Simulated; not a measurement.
**Which is lower?**

The two ends of one reaction step of CH₁₀N₂Si, closed shell (PBE0-D4/def2-TZVP).

A:

```
14
angstrom
Si -1.0467 1.1497 0.4911
N 1.3332 -2.1965 0.0414
H -2.3418 0.4034 0.6179
H -1.2921 2.5078 1.0552
N 0.2824 0.4698 1.3343
H 1.7983 -1.9052 -0.8098
C -0.6394 1.2401 -1.3299
H 2.0072 -2.7218 0.5848
H 0.5960 -2.8385 -0.2229
H 0.3273 0.5610 2.3363
H 0.6440 -0.4302 1.0259
H -0.4498 0.2399 -1.7294
H -1.4698 1.6712 -1.8948
H 0.2510 1.8491 -1.5000
```

B:

```
14
angstrom
Si -0.3533 -0.2588 1.4019
N 0.4932 -1.3944 0.4420
H -1.6686 -0.9220 1.6411
H -0.6173 1.0772 0.7923
N 0.5976 0.1111 2.7753
H -0.0296 0.1904 -1.8991
C -0.2592 0.8517 -2.7344
H 1.4200 -1.2155 0.0931
H 0.0013 -2.0762 -0.1098
H 0.5340 1.0151 3.2120
H 0.8925 -0.6022 3.4215
H 0.0036 0.3654 -3.6740
H -1.3243 1.0825 -2.7303
H 0.3100 1.7754 -2.6316
```

Computed with an electronic-structure code (basis: def2-TZVPP); correlated methods freeze the cores. B3LYP uses VWN-RPA correlation.

(1) Which structure is lower at CCSD(T), and by how much? (To be estimated.)

The T1 diagnostic stays at or below 0.010.

Results:

(1) By the calculation: B, by 49.6 kJ/mol (electronic energy, against the other). By their contacts, A is a complex of CH₇NSi ([CH3][SiH2][NH2]) + NH₃ and B is a complex of SiN₂H₆ ([NH2][SiH2][NH2]) + CH₄.

All methods give the same order:

```tsv
method	E(B) − E(A) (kJ/mol)
SPW92	-40.5
PBE-D4	-42.2
BLYP-D4	-49.7
r2SCAN-D4	-50.4
B97M-V	-51.1
PBE0-D4	-45.1
B3LYP-D4	-51.6
r2SCAN0-D4	-51.2
BHLYP-D4	-55.6
CAM-B3LYP-D4	-53.7
wB97X-V	-50.2
wB97M-V	-50.1
B2PLYP	-53.4
PBE-QIDH	-49.4
RPA on PBE	-48.4
HF	-65.0
MP2	-51.3
CCSD	-51.8
CCSD(T)	-49.6
```

Labels in which every atom is bracketed show which atoms are joined, not bond orders.

For scale, one of the runs: CCSD(T)/def2-TZVPP, 275 basis functions, launched by `dft run in.yaml --threads 8 --pin off --events-out ev --progress --plain --max-ram 19148MiB`. Time: 110 s of wall clock on 8 CPU threads of an Arm Neoverse V1; the host was shared. Peak host memory: 7.5 GiB.
